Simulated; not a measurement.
All-electron atom: No III in [Rn] 5f14.

Calculated with a radial shooting solver on a logarithmic mesh with Libxc functionals: Dirac Kohn-Sham, BLYP, spin-unpolarised, spherical densities, finite nucleus; Fermi nuclear charge, rms radius 5.9 fm (estimated from 0.836 A^(1/3) + 0.57 fm).

Energy parts (hartree):
total: -36760.4698
kinetic: 48013.0631
electron-nucleus: -97648.9856
Hartree: 13459.9016
exchange-correlation: -584.4489

Orbitals (lengths in bohr, moments of r in powers of bohr; r(90%) holds 90 % of the orbital's charge):
orbital  occ.  eigenvalue (hartree)      <r^2>  r(90%)  small-component weight
1s1/2       2             -5493.795  0.0001930  0.0218                1.63e-01
2s1/2       2             -1069.142   0.002789  0.0764                3.92e-02
2p1/2       2             -1036.628   0.001866  0.0654                3.96e-02
2p3/2       4             -798.2169   0.003019  0.0810                3.18e-02
3s1/2       2             -278.6906    0.01816   0.186                1.37e-02
3p1/2       2             -263.3616    0.01609   0.178                1.37e-02
3p3/2       4             -206.9679    0.02209   0.207                1.14e-02
3d3/2       4             -182.8589    0.01635   0.184                1.13e-02
3d5/2       6             -172.1975    0.01792   0.191                1.07e-02
4s1/2       2             -75.32912    0.08252   0.387                5.16e-03
4p1/2       2             -68.11051    0.08109   0.387                5.07e-03
4p3/2       4             -52.66640     0.1064   0.441                4.18e-03
4d3/2       4             -41.29266     0.1031   0.442                3.96e-03
4d5/2       6             -38.58407     0.1107   0.457                3.76e-03
4f5/2       6             -23.59337    0.09902   0.448                3.42e-03
4f7/2       8             -22.83206     0.1025   0.455                3.34e-03
5s1/2       2             -17.79271     0.3339   0.770                1.82e-03
5p1/2       2             -14.76268     0.3539   0.797                1.72e-03
5p3/2       4             -10.69141     0.4656   0.915                1.37e-03
5d3/2       4              -6.26305     0.5580    1.02                1.15e-03
5d5/2       6              -5.66612     0.6039    1.06                1.07e-03
5f5/2       6              -0.80359      1.315    1.66                5.84e-04
5f7/2       8              -0.71751      1.438    1.74                5.49e-04
6s1/2       2              -2.87628      1.637    1.72                4.35e-04
6p1/2       2              -1.97057      2.045    1.95                3.47e-04
6p3/2       4              -1.36134      3.036    2.39                2.29e-04
6d3/2       0              -0.49787      7.729    3.96                8.31e-05
6d5/2       0              -0.46860      8.638    4.18                7.24e-05
7s1/2       0              -0.60193      11.08    4.50                6.03e-05
7p1/2       0              -0.43679      15.66    5.38                4.34e-05
7p3/2       0              -0.36688      20.94    6.20                3.57e-05

The highest occupied level is 5f7/2 at -19.524 eV. For comparison, the ionisation energy in NIST's Atomic Spectra Database is 25.8 eV (semi-empirical). In exact Kohn-Sham theory the highest level is minus the ionisation energy, but local and semilocal functionals leave it too shallow, through self-interaction and a potential that decays too fast; potentials with the right tail come closer. The electron density at the nucleus is 1.45e+07 e/bohr^3. The density falls to 0.001 e/bohr^3 at r = 3.48 bohr. Summed over all electrons, <r^2> = 51.59 bohr^2, which gives a Langevin (diamagnetic) susceptibility term of -40.9 x 10^-6 cm^3/mol.

Run time: the run behind this took 0.2 s of wall time on one thread of AMD EPYC 7R43. The host was shared, so the time is rough.
